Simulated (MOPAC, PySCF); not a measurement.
C5H14Si, SMILES `C[Si](CC)(C)C` (C–C–Si–C torsion 60°), neutral singlet in the gas phase. 

Cartesian coordinates (Å):
SMILES: C[Si](C)(CC)C
```xyz
20

C      2.3624    -0.4101     0.1944
C      1.3098     0.2635    -0.6963
Si    -0.4780     0.1093    -0.0826
C     -0.6352     0.9021     1.6258
C     -1.6243     0.9919    -1.2968
C     -0.9580    -1.7152     0.0282
H      2.3615     0.0131     1.2125
H      3.3826    -0.2911    -0.2066
H      2.1759    -1.4921     0.2937
H      1.5391     1.3393    -0.8067
H      1.3548    -0.1548    -1.7187
H      0.0057     0.3948     2.3653
H     -0.3421     1.9648     1.5994
H     -1.6736     0.8494     1.9927
H     -2.6759     0.9238    -0.9727
H     -1.5543     0.5491    -2.3042
H     -1.3678     2.0609    -1.3814
H     -0.3212    -2.2558     0.7474
H     -2.0041    -1.8301     0.3571
H     -0.8574    -2.2129    -0.9506
```
Charge 0, spin multiplicity 1.

All levels are single points at this geometry (B3LYP-D3(BJ)/def2-SVP); Pople sets use spherical d functions. Orbital energies aren't observables, and empty levels follow the basis.

```
level                            HOMO (eV)  LUMO (eV)  gap (eV)  dipole (D)  vertical IE, Delta-SCF (eV)
-------------------------------  ---------  ---------  --------  ----------  ---------------------------
B3LYP-D3(BJ)/def2-TZVP in PySCF      -7.62       0.52      8.15        0.08                         9.69
PBE-D3(BJ)/def2-TZVP in PySCF        -6.53       0.09      6.62        0.08                            –
B3LYP/6-31G* in PySCF                -7.38       1.95      9.33        0.08                         9.54
B3LYP/LANL2DZ in PySCF               -7.56       2.50     10.06        0.06                            –
BP86/6-31G* in PySCF                 -6.38       1.34      7.72        0.08                            –
M06-2X/6-31G* in PySCF               -8.83       2.94     11.77        0.08                            –
HF/3-21G in PySCF                   -10.79       6.35     17.13        0.05                            –
PM3 in MOPAC                        -10.01       1.01     11.02        0.12                            –
PM6 in MOPAC                         -9.45       1.76     11.21        0.14                            –
```
